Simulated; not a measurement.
Reactions of C2H6BNO (`BNC(C)=O`).

Gas-phase electronic energies from the program, PBE0-D4/def2-TZVP geometries. CCSD(T)/CBS is the MP2 limit (def2-TZVPP, def2-QZVPP) plus CCSD(T) − MP2 in def2-TZVPP, frozen cores. This one scheme is used for every species, atoms too. No spin–orbit coupling; open shells (•) take unrestricted orbitals. Spin–orbit coupling would lower the free atoms: a little for B, C, O. Each species was taken in one conformer, which may not be the lowest. Close contacts that the SMILES don't draw, and that count in the energies: N···B 1.76 Å in `B/C=[N]\[AlH][SiH3]`.

Task: Order these by ΔE at CCSD(T)/CBS, lowest first. (Estimate.)
A. `BNC(C)=O` + `N[SiH]1CN1` → `BN[SiH]1CN1` + `CC(N)=O`
B. `BNC(C)=O` + `C=CNC` → `BN(C)C=C` + `CC(N)=O`
C. `BNC(C)=O` + `C=[N][AlH][SiH3]` → `B/C=[N]\[AlH][SiH3]` + `CC(N)=O`
D. `BNC(C)=O` + `BS` → `BSB` + `CC(N)=O`
E. `BNC(C)=O` → `C[C]=O`• + `B[NH]`•
F. `BNC(C)=O` → B• + 2 C• + 6 H• + N• + O•
G. `BNC(C)=O` + `O[Si](O)(O)O` → `BO[Si](O)(O)O` + `CC(N)=O`
H. `BNC(C)=O` + `OB(F)F` → `CC(=O)OB(F)F` + `BN`

Result: B (-44.2 kJ/mol), A (-18.9 kJ/mol), G (-10.1 kJ/mol), H (+13.1 kJ/mol), D (+50.5 kJ/mol), C (+82.8 kJ/mol), E (+440.1 kJ/mol), F (+4447.5 kJ/mol).

Largest T1 diagnostic: 0.030, for `B[NH]`•, so its coupled-cluster energy is less sure.

Wall-clock times of runs on species here (5 to 13 atoms): PBE0-D4/def2-TZVPP single point (17 runs), 0.55 to 5 s each; PBE0-D4/def2-TZVP vibrational analysis (14 runs), 8 s to 4.1 min each. They ran on 2 to 4 threads of various AMD EPYC, Arm Neoverse and Intel Xeon processors (where recorded). Some hosts were shared with other jobs. The program was a development build.
